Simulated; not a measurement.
Species: Ds. Configuration: [Rn] 5f14 6d9 7s1 (a chosen configuration; the ground configuration is not known). Calculated with a radial shooting solver on a logarithmic mesh with Libxc functionals: Dirac Kohn-Sham, exchange-only LDA, spin-unpolarised, spherical densities, finite nucleus; open shells are shared between the two j in proportion to 2j + 1; Fermi nuclear charge, rms radius 6.05 fm.

Radial electron density D(r) = 4 pi r^2 rho(r):

r (bohr),D(r) (e/bohr)
0.00218,131.2
0.0031,164.1
0.004373,188.5
0.006169,196.1
0.008772,183.5
0.01237,166.3
0.01745,172.9
0.02482,208.3
0.03501,219.5
0.04938,188.5
0.07021,200.5
0.09904,221.7
0.1408,161.8
0.1986,170.9
0.2802,136.8
0.3984,71.24
0.562,68.57
0.7928,41.06
1.127,20.73
1.59,10.20
2.243,4.296
3.189,1.336
4.499,0.2560
6.397,0.02242
9.023,0.0008275

D(r) has 5 maxima, at r = 0.00588, 0.0318, 0.0914, 0.217, 0.498 bohr, and minima at 0.0138, 0.0557, 0.159, 0.432 bohr, inside which lie 2.23, 10.56, 30.42, 63.74 electrons.

The calculation behind this took 0.2 s (wall time) on one thread (processor not recorded).
